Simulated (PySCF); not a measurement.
Vertical excitation energies

Compound: TaCpBr4, C₅H₅Br₄Ta (singlet state).
SMILES: `[Br][Ta+]1234([Br])([Br])([Br])<-[cH]5[cH]->1[cH]->2[cH-]->3[cH]->45`

Level of theory: PySCF 2.14.0, density-fitted response routines, TDDFT B3LYP/def2-SVPD, vertical, gas phase, core orbitals frozen in the response, def2 core potentials past Kr. Geometry: PBE0-D3(BJ)/def2-SVP; no solvent, vibrations or thermal averaging. Spin–orbit coupling is left out.

Q: What does the calculation give for the low-lying excited states?

A: 

| state | E (eV) | λ (nm) | f | \|μ\| (D) | main configurations (H = HOMO, L = LUMO) |
| --- | --- | --- | --- | --- | --- |
| S1 | 2.35 | 527.4 | 0.0000 | 0.03 | H→L (97%) |
| S2 | 2.65 | 467.3 | 0.0090 | 0.95 | H-2/H-1→L (≥93%) |
| S3 | 2.66 | 466.0 | 0.0092 | 0.96 | H-2/H-1→L (≥93%) |
| S4 | 2.79 | 443.8 | 0.0000 | 0.04 | H-3→L (67%), H→L+1 (32%) |
| S5 | 2.86 | 434.2 | 0.0000 | 0.03 | H→L+1 (67%), H-3→L (32%) |
| S6 | 3.11 | 399.0 | 0.018 | 1.22 | H-4→L (83%) |
| S7 | 3.11 | 398.7 | 0.017 | 1.21 | H-5→L (83%) |
| S8 | 3.41 | 363.8 | 0.021 | 1.28 | H-2/H-1→L+1 (≥84%), H-4→L+1 (8%) |
| S9 | 3.41 | 363.3 | 0.020 | 1.26 | H-2/H-1→L+1 (≥84%), H-5→L+1 (8%) |

Triplets, Tamm–Dancoff:

```json
{"state": "T1", "E (eV)": "1.94", "λ (nm)": "640.0", "main configurations (H = HOMO, L = LUMO)": "H→L (100%)"}
{"state": "T2", "E (eV)": "2.46", "λ (nm)": "504.1", "main configurations (H = HOMO, L = LUMO)": "H-2/H-1→L (99%)"}
{"state": "T3", "E (eV)": "2.47", "λ (nm)": "502.9", "main configurations (H = HOMO, L = LUMO)": "H-2/H-1→L (99%)"}
```

The lowest singlet lies at 2.35 eV (527 nm, visible) and is dark (f under 0.0005); its leading configuration is HOMO→LUMO (97%). The strongest level in the table is S8/S9 at 3.41 eV (364 nm, f = 0.041 summed). It is the last of those listed, so stronger ones may follow. S2/S3, S6/S7 and S8/S9 lie within about 0.01 eV of each other in each set. For S1 the Löwdin share of tantalum is at most 1% in HOMO and 60% in LUMO (ligand-to-metal charge transfer by this measure); for S8 the Löwdin share of tantalum is at most 15% in HOMO-1 and 65% in LUMO+1. The listed states span 1.06 eV. Orbital energies (eV): HOMO-3 -7.73, HOMO-2 -7.50, HOMO-1 -7.49, HOMO -6.98, LUMO -3.90, LUMO+1 -3.15, LUMO+2 -1.80. Of the 9 states listed, 4 reach f = 0.01 and 3 stay under 0.0005. 7 computed singlets (S1 to S7) lie in the visible range (380 to 750 nm), the largest f among them at 399 nm, f = 0.018; light of that wavelength is violet, and its complementary colour is yellow-green; a Tamm–Dancoff triplet lies at 640 nm, without intensity as long as spin–orbit coupling is left out. All these states lie below the vertical ionisation energy of 8.72 eV (ΔSCF). Orbitals of the list HOMO-3 to LUMO+2 that lie within 0.01 eV of each other are written together with a slash and their weights summed (≥ marks a lower bound); for degenerate orbitals outside that list single weights are arbitrary. The window holds the lowest 10 singlets. The highest level found (3.76 eV, f 0.0002 so far) is left out, since the window may have cut off a degenerate partner.

On 2 threads of an AMD EPYC 9R45, on a shared host, this took 5.9 min wall, 14 min CPU (with the writing of density and orbital grids) and 3.2 GiB of memory at its peak.
